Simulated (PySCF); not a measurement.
dimethylamine (C$_{2}$H$_{7}$N), singlet, at a GFN2-xTB geometry, with bond 8-3 at 1.8 times its length.

PySCF was given this input:
```python
from pyscf import gto, scf, mcscf, mrpt
import numpy

mol = gto.Mole()
mol.atom = '''
    C    -0.035698   -0.198129    1.208851
    N    -0.011543    0.580847   -0.011457
    C    -0.031279   -0.245558   -1.200238
    H     0.794952   -0.917191    1.288671
    H     0.001605    0.476314    2.062425
    H    -0.972338   -0.755371    1.245980
    H     0.817452    1.168720   -0.021510
    H     1.464314   -1.544413   -1.287376
    H     0.009203    0.394768   -2.079554
    H    -0.967817   -0.803897   -1.218841
'''
mol.basis = '6-31g'
mol.charge = 0
mol.spin = 0
mol.verbose = 4
mol.build()

mf = scf.RHF(mol)
mf.kernel()
mc = mcscf.CASCI(mf, 4, 2)
mc.fix_spin_(ss=0.0)
mc.kernel()
occ = numpy.linalg.eigvalsh(mc.fcisolver.make_rdm1(mc.ci, mc.ncas, mc.nelecas))[::-1]
ss = mc.fcisolver.spin_square(mc.ci, mc.ncas, mc.nelecas)[0]
print('natural occupations', occ.round(4), ' <S^2>', round(ss, 4))
e2 = mrpt.NEVPT(mc).kernel()
print('E(NEVPT2) = %.10f' % (mc.e_tot + e2))
```

### Question
What is the computed SCF-reference dipole moment (CASCI(2,4)+NEVPT2/6-31G in PySCF)?

### Answer
1.18 D

### Question
Give the SCF-reference Mulliken (on the basis functions themselves) charges in atom order at the level CASCI(2,4)+NEVPT2/6-31G.

### Answer
C1 -0.26, N2 -0.70, C3 -0.06, H4 0.16, H5 0.17, H6 0.17, H7 0.34, H8 -0.17, H9 0.18, H10 0.18

### Question
Give the NEVPT2 correction at the level CASCI(2,4)+NEVPT2/6-31G.

### Answer
-0.3088 Eh
